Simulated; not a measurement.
Input (B3LYP/def2-TZVPD):

Input:
```yaml
crystal:
  periodic: [false, false, false]
  atoms:
    - {symbol: Mo, position_ang: [0.07138321, -0.05643919, -0.08448707]}
    - {symbol: O, position_ang: [-1.29345374, -1.13831181, -0.01304596]}
    - {symbol: O, position_ang: [-0.20625833, 1.48595911, -0.84754326]}
    - {symbol: O, position_ang: [1.12495018, -0.05134153, 1.30414634]}
basis:
  gaussian:
    orbitals: def2-TZVPD
hamiltonian:
  xc: {name: B3LYP}
total_charge: -1
magnetization: {spin_polarized: true, initial_magnetization: 1}
output: {forces: true}
```

Output:

```
Functional definition: B3LYP
integrals: 0.07 GiB planned
923 factors; their error is unknown
mean field: 0.82 GiB planned
mean field evaluation 1: about -7992.3703 eV, gradient 5.9e1 eV
mean field evaluation 2: about -7800.5490 eV, gradient 2.3e2 eV
mean field evaluation 4: about -8004.9857 eV, gradient 7.7e0 eV
mean field evaluation 8: about -8005.2340 eV, gradient 2.0e-1 eV
mean field evaluation 16: about -8005.3072 eV, gradient 9.2e-4 eV
mean field -8005.30716629 eV, -294.1896121691 hartree, gradient 5.9e-5 eV, S^2 0.755287; 0 other end points of the search recorded, 0 dependent functions left out
the calculation of the forces begins
reference -8005.30739448 eV, -294.1896205547 hartree; 20, 19 occupied and 140, 141 virtual orbitals, 923 factors
Total energy: -8005.30739448 eV, -294.1896205547 hartree
Atom 0 at     0.071383    -0.056439    -0.084487 Å, force    -0.022563     0.017910     0.026927 eV/Å
Atom 1 at    -1.293454    -1.138312    -0.013046 Å, force    -0.010503    -0.025008    -0.011473 eV/Å
Atom 2 at    -0.206258     1.485959    -0.847543 Å, force     0.006235     0.015394    -0.024320 eV/Å
Atom 3 at     1.124950    -0.051342     1.304146 Å, force     0.026831    -0.008296     0.008866 eV/Å
Dipole moment:     0.174238    -0.137761    -0.206222 e Å
```

The spin state was set by rule; other spins were not relaxed.
